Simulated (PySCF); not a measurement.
Sc(OH) (HOSc), SMILES [Sc][OH]. Heavy atoms are numbered as in [Sc:1][OH:2]. Hydrogens are named by the atom that carries them.

The structure is a stationary point at PBE-D3(BJ)/def2-TZVP. The spin state was assumed, not searched.

The numbers are results of CAM-B3LYP/def2-TZVPD (PySCF), not measurements.

Mulliken values depend strongly on the basis, most of all with diffuse functions as here. ESP charges are fitted to the potential on shells at 1.4 to 2.0 van der Waals radii. Atomic charges (e), one atom of each kind:

```json
[
 {"atom": "Sc1", "IAO": "0.33", "meta-Löwdin": "0.34", "ESP fit": "0.23", "Mulliken": "0.25"},
 {"atom": "O2 (OH)", "IAO": "-0.70", "meta-Löwdin": "-0.69", "ESP fit": "-0.69", "Mulliken": "-0.50"},
 {"atom": "H on O2", "IAO": "0.37", "meta-Löwdin": "0.35", "ESP fit": "0.46", "Mulliken": "0.25"}
]
```
